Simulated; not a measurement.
Coupled-cluster diagnostics for the cluster MnBr2 (the lowest doublet isomer of a short search).

Geometry of the doublet (r2SCAN-D4/def2-TZVP):

```xyz
3

Mn    0.002    0.001    0.000
Br   -0.971    1.580    1.342
Br    0.969   -1.581   -1.342
```

Correlated methods freeze 23 core orbitals; core or outer-core shells of Mn, Br are correlated, in sets that lack core-valence functions. The structure comes from a short search, and lower isomers may exist.

Geometry of the charge 0 quartet (r2SCAN-D4/def2-TZVP):

```xyz
3

Mn    0.002    0.001    0.000
Br    0.645   -2.189   -0.232
Br   -0.646    2.189    0.232
```

Geometry of the charge 0 sextet (r2SCAN-D4/def2-TZVP):

Cartesian coordinates in Å:
```
Mn -0.002 0.000 0.001
Br 0.684 -1.523 1.606
Br -0.683 1.523 -1.607
```

Task: Estimate the CCSD(T) correlation energy, the shares of MP2 and (T), T1 and the reference's ⟨S²⟩ for: charge 0, quartet, own geometry in def2-SVP; charge 0, sextet, own geometry in def2-SVP; and the rough time on 4 threads of Arm Neoverse V2 on a shared host.

Result: 
| state | basis | correlation (eV) | MP2 share (%) | (T) share (%) | T1 | ⟨S²⟩ (pure) | wall time | remarks |
| --- | --- | --- | --- | --- | --- | --- | --- | --- |
| charge 0, quartet, own geometry | def2-SVP | -21.649 | 86.5 | 7.1 | 0.013 | 4.76 (3.75) | 11 s | flagged by the program, spin-contaminated |
| charge 0, sextet, own geometry | def2-SVP | -19.277 | 95.9 | 2.0 | 0.012 | 8.77 (8.75) | 6 s | – |
Customary marks for T1 are 0.02 (closed shells), 0.045 (open shells) and about 0.05 (3d metals). T1 stays under 0.02 throughout.
